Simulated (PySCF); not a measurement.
# Calculated NMR data

Level of theory: GFN2-xTB geometry, PBE0/pcSseg-1 with gauge-including orbitals, in PySCF (non-relativistic, a single conformation, gas phase, rapidly exchanging positions averaged).

Chemical shifts δ = σref − σ; ¹H (31.72 ppm), ¹³C (186.93 ppm) against TMS, all at this level. Splittings of carbon signals by F and P are missing where no couplings were computed. Where no couplings were computed, multiplicities follow the n + 1 count of equivalent neighbours, and m marks all less simple cases (inequivalent or close neighbours, rings, F or P nearby). Shifts are as computed. Against solution values, carbons near 30 ppm lie about +3 ppm off and those near 130 ppm about +5 ppm. Of 1211 compounds with measured shifts, 218 miss one by over three times the rms of a fit or turn the order of signals round; such compounds aren't used in these exercises.

Compound 1 (C6H5N3O). ¹H NMR (600 MHz, computed): δ 8.30 (s, 1H), 7.62 (m, 2H), 6.69 (m, 2H). ¹³C{¹H} NMR (computed): δ 175.3, 162.8, 123.8, 120.3. Structure: SMILES n1(-c2ncno2)cccc1.

Compound 2 (C7H9FO). ¹H NMR (600 MHz, computed): δ 6.04 (m, 1H), 6.01 (br s, 1H), 5.80 (m, 1H), 5.69 (br s, 1H), 5.38 (m, 1H), 4.19 (m, 1H), 3.66 (s, 3H). ¹³C{¹H} NMR (computed): δ 155.1, 154.3, 118.6, 118.1, 93.8, 82.4, 60.1. Structure: SMILES [C@@H]1(OC)C(=C)C(=C)[C@@H]1F.

Time and hardware: of two timed runs behind this (PBE0/pcSseg-1 NMR shielding; inputs of 15 to 18 atoms), the shorter needed 29 s of wall time and the longer 38 s, on one thread (processor not recorded).
